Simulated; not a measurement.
```yaml
crystal:
  periodic: [false, false, false]
  atoms:
    - {symbol: Be, position_ang: [0.000432, 0.005424, 0.000030]}
    - {symbol: C, position_ang: [0.002188, -0.006894, 1.634287]}
    - {symbol: C, position_ang: [0.003411, -0.018596, 2.860865]}
    - {symbol: H, position_ang: [0.005277, -0.028043, 3.937699]}
    - {symbol: C, position_ang: [-0.001330, 0.014262, -1.634249]}
    - {symbol: C, position_ang: [-0.003088, 0.016095, -2.860881]}
    - {symbol: H, position_ang: [-0.006899, 0.017752, -3.937752]}
basis:
  gaussian: {orbitals: x2c-TZVPPall}
hamiltonian: {xc: {name: B3LYP5}}
scf: {omitted_lower_state_checks: [starts]}
output: {forces: true}
```

```sh
$ dft run in.yaml --threads 4 --pin off --events-out ev --progress --plain --max-ram 3916MiB
```

It prints (some lines left out):

```
Functional definition: B3LYP5
  name "B3LYP5"
  cite "Stephens, Devlin, Chabalowski & Frisch, J. Phys. Chem. 98, 11623 (1994) doi:10.1021/j100096a001"
  cite "Becke, Phys. Rev. A 38, 3098 (1988) doi:10.1103/PhysRevA.38.3098"
  cite "Lee, Yang & Parr, Phys. Rev. B 37, 785 (1988) doi:10.1103/PhysRevB.37.785"
  cite "Vosko, Wilk & Nusair, Can. J. Phys. 58, 1200 (1980) doi:10.1139/p80-159"
  parameter a0 = 0.2
  parameter ax = 0.72
  parameter ac = 0.81
  exchange = (1 - a0 - ax)*slater_x + ax*b88_x + a0*exact_x
  correlation = (1 - ac)*vwn5_c + ac*lyp_c
these checks for a lower state are left out or cut short: starts
979 factors; their error is unknown
mean field evaluation 1: about -4569.0968 eV, gradient 6.5e1 eV
mean field evaluation 2: about -4562.0539 eV, gradient 7.9e1 eV
mean field evaluation 4: about -4579.0086 eV, gradient 1.4e1 eV
mean field evaluation 8: about -4579.4972 eV, gradient 8.4e-3 eV
mean field evaluation 16: about -4579.4999 eV, gradient 8.6e-5 eV
mean field -4579.49987141 eV, -168.2935161777 hartree, gradient 2.2e-5 eV, S^2 0.000000; 0 other end points of the search recorded, 0 dependent functions left out
the calculation of the forces begins
reference -4579.50012508 eV, -168.2935254999 hartree; 15, 15 occupied and 156, 156 virtual orbitals, 979 factors
Total energy: -4579.50012508 eV, -168.2935254999 hartree
Relativity: scalar
Atom 0 at     0.000432     0.005424     0.000030 Å, force     0.000706    -0.000104     0.000005 eV/Å
Atom 1 at     0.002188    -0.006894     1.634287 Å, force     0.000354    -0.014889     1.378161 eV/Å
Atom 2 at     0.003411    -0.018596     2.860865 Å, force     0.001476     0.013090    -1.007250 eV/Å
Atom 3 at     0.005277    -0.028043     3.937699 Å, force    -0.001993     0.003286    -0.476924 eV/Å
Atom 4 at    -0.001330     0.014262    -1.634249 Å, force    -0.000340    -0.001977    -1.378267 eV/Å
Atom 5 at    -0.003088     0.016095    -2.860881 Å, force    -0.005398     0.000641     1.007283 eV/Å
Atom 6 at    -0.006899     0.017752    -3.937752 Å, force     0.005195    -0.000045     0.476993 eV/Å
Dipole moment:    -0.000480    -0.000814    -0.000003 e Å
Checks for a lower state left out: starts
```

Run time 1.4 s (4 threads of Arm Neoverse V2 on a shared host).

DK, ANO-RCC and x2c sets are all-electron and run with scalar relativity unless a key says otherwise.
